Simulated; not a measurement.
The numbers below are computed, except where a source is named.
Polarisability of neutral einsteinium, [Rn] 5f11 7s2, at imaginary frequency. Level of theory: scalar-relativistic Kohn-Sham, LDA (Slater exchange, VWN5 correlation), spin-unpolarised, spherical densities, finite nucleus; Fermi nuclear charge, rms radius 5.85 fm (estimated from 0.836 A^(1/3) + 0.57 fm) (a radial shooting solver on a logarithmic mesh with Libxc functionals). Response by self-consistent Sternheimer equations with the Hartree and adiabatic LDA kernel, the relativistic mass of each level held fixed and spin-orbit coupling left out.

w (hartree)  alpha1(iw) (bohr^3)
0.00266                    113.2
0.0143                     112.2
0.0360                     106.8
0.0697                     92.76
0.118                      70.58
0.186                      47.65
0.280                      30.19
0.413                      18.99
0.605                      12.22
0.892                      7.970
1.35                       5.064
2.12                       2.958
3.59                       1.479
6.94                      0.5590
17.5                      0.1232

Static values: alpha1 = 113.3 bohr^3 (16.78 angstrom^3; uncoupled 204.9). C6 = 1591, triple-dipole C9 = 126400 atomic units. One-pole (London) frequency 4 C6 / (3 alpha1^2) = 0.165 hartree, against 0.154 for minus the highest occupied eigenvalue. Recommended static value: 118 bohr^3 (Schwerdtfeger and Nagle, 2023 table).

Beside tabulated values, note that spin-unpolarised runs miss the spin-polarisation part of the exchange energy of open shells.

Cost: the calculation behind this needed 1.4 s of wall time on one thread (processor not recorded).
